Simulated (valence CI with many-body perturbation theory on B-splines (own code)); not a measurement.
Results of a calculation; reference values are marked as such.
Sg XCIII: what the settings do

Method: valence CI with perturbative core correlation (CI+MBPT): four valence electrons over a frozen Dirac-Fock core [Ne], a basis of 6 s, 6 p, 5 d, 3 f, 1 g functions for each j, with the one-electron correlation potential Σ1, the two-electron term Σ2, the three-electron term Σ3, Breit, model QED; selected CI, second order for the rest, scaled by the run's own slope (own B-spline code, finite nucleus).

No measured spectrum was set against this ion. As an estimate, large intervals hold to a few tenths of a per cent, small ones and those within an open d or f shell to about a per cent.

The reference run has the lowest level (3s^2 3p1/2^2) J=0 and an ionisation energy of 16590.1 eV. Its largest variational space holds 10000 state functions.

Levels are named by their leading jj configuration (3d3/2^4 stands for four electrons in 3d with j = 3/2), which in mixed levels can hold well under half, so a name can repeat and another be missing.

Changed runs:
A. shift of the energy in Σ1 (hartree) 0 → -76.8
B. Breit term on → off; QED terms on → off
C. Breit term on → off
D. Davidson tolerance 2e-05 → 0.03 (bad on purpose)

Excitation energies of the reference run in Ry, and shifts in cm⁻¹:

| Level | Reference | A | B | C | D |
| --- | --- | --- | --- | --- | --- |
| (3s^2 3p1/2 3p3/2) J=1 | 160.50 | -311 | +202396 | +202252 | 0 |
| (3s^2 3p1/2 3p3/2) J=2 | 161.43 | -311 | +215773 | +215478 | 0 |
| (3s 3p1/2^2 3p3/2) J=2 | 183.37 | -127 | +205679 | +77226 | 0 |
| (3s 3p1/2^2 3p3/2) J=1 | 185.76 | -160 | +208354 | +101933 | 0 |
| (3s^2 3p1/2 3d3/2) J=2 | 186.06 | -233 | +260105 | +217708 | 0 |
| (3s^2 3p1/2 3d3/2) J=1 | 192.49 | -202 | +231416 | +166459 | 0 |
| (3s 3p1/2^2 3d3/2) J=1 | 209.55 | -49 | +232073 | +61200 | 0 |
| (3s 3p1/2^2 3d3/2) J=2 | 210.49 | -49 | +243226 | +72399 | +0.1 |
| (3s^2 3p1/2 3d5/2) J=2 | 219.62 | -352 | +301782 | +268158 | +0.1 |
| (3s^2 3p1/2 3d5/2) J=3 | 219.95 | -354 | +323509 | +290366 | 0 |
| (3s 3p1/2^2 3d5/2) J=3 | 242.58 | -165 | +307291 | +143737 | 0 |
| (3s 3p1/2^2 3d5/2) J=2 | 244.35 | -165 | +296920 | +133264 | 0 |
| Ionisation energy (eV) | 16590.1 | -0.12 | +47.0 | +42.5 | 0 |

Run times: 4 timed runs behind this took 10 to 12 s of wall time each, on one thread of Arm Neoverse V1. The hosts were shared with other jobs.
